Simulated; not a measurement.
Reaction (formal exchange of groups at the Al–O bond): `C[S][AlH][OH]` + `N=[C](S)[GeH3]` → `C[S][AlH][GeH3]` + `N=C(O)S`

Program: an electronic-structure code. Geometries: PBE0-D4/def2-TZVP. ΔE: electronic, gas phase. CBS: MP2 limit from def2 TZ/QZ plus the TZ coupled-cluster correction, frozen cores. DFT in def2-TZVPP. For Ge outer-core shells are correlated without core-valence functions, which leaves a few kJ/mol of doubt a bond. Scalar relativity is left out up to krypton. One conformer a species, not always the lowest.

`C[S][AlH][OH]`:

Cartesian coordinates in Å:
```
C -0.476 1.647 0.463
S 0.765 0.376 0.873
Al 0.169 -1.203 -0.494
O 1.007 -2.671 -0.545
H -1.152 1.314 -0.326
H -1.056 1.872 1.356
H 0.041 2.546 0.131
H -1.059 -0.993 -1.457
H 1.761 -2.889 -0.001
```

`N=[C](S)[GeH3]`:

Cartesian coordinates in Å:
```
N 1.014 -1.280 0.902
C 0.631 -0.210 0.350
S 1.625 1.261 0.287
Ge -1.170 -0.165 -0.452
H 1.953 -1.220 1.303
H 0.782 2.017 -0.433
H -1.746 -1.581 -0.437
H -2.038 0.802 0.367
H -1.050 0.377 -1.887
```

`C[S][AlH][GeH3]`:

Cartesian coordinates in Å:
```
C 1.961 -0.091 0.624
S 0.907 0.744 1.851
Al -1.080 0.732 0.978
Ge -1.471 -0.331 -1.224
H 2.539 0.653 0.077
H 2.642 -0.749 1.161
H 1.378 -0.685 -0.079
H -2.197 1.442 1.846
H -1.076 0.610 -2.380
H -0.652 -1.623 -1.419
H -2.951 -0.703 -1.435
```

`N=C(O)S`:

Cartesian coordinates in Å:
```
N -0.173 0.666 0.941
C -0.108 0.119 -0.191
O -0.661 0.692 -1.269
S 0.637 -1.401 -0.710
H 0.280 0.140 1.677
H -1.059 1.517 -0.957
H 1.085 -1.733 0.509
```

```tsv
level	ΔE (eV)
r2SCAN-D4	0.99
ωB97M-V	1.06
PBE0	0.87
HF/def2-TZVPP	1.09
MP2/def2-TZVPP	1.24
HF/def2-QZVPP	1.10
HF/CBS(def2)	1.11
MP2/CBS(def2)	1.27
```

**Question.** What does CCSD(T)/CBS give? (Estimate.)

**Answer.** Computed: +1.17 eV. The listed levels differ from it by -0.18, -0.11, -0.30, -0.08, 0.07, -0.07, -0.06, 0.10 eV.

Largest T1 diagnostic among the species: 0.014.

In def2-TZVPP, CCSD(T) changes the Hartree–Fock value by +0.05 eV (the triples alone add −0.00 eV) and MP2 changes it by +0.15 eV.

CCSD(T)/CBS has its own doubt, a few kJ/mol and more with outer-core shells, so smaller differences from it don't rank the levels.

Wall times of runs on species here (7 to 11 atoms): PBE0-D4/def2-TZVPP single point (4 runs), 2.5 to 5.5 s each on 2 to 4 threads; r2SCAN-D4/def2-TZVPP single point (4 runs), 4.2 to 8.5 s each on 2 to 4 threads; wB97M-V/def2-TZVPP single point (4 runs), 8.5 to 16 s each on 2 to 4 threads; MP2/def2-QZVPP single point (4 runs), 15 to 33 s each on 2 to 4 threads; CCSD(T)/def2-TZVPP single point (4 runs), 43 s to 2.6 min each on 2 to 4 threads; PBE0-D4/def2-TZVP vibrational analysis (2 runs), 88 s to 2.5 min each on 2 threads. They ran on various AMD EPYC, Arm Neoverse and Intel Xeon processors. The hosts were shared with other jobs. The program was a development build.
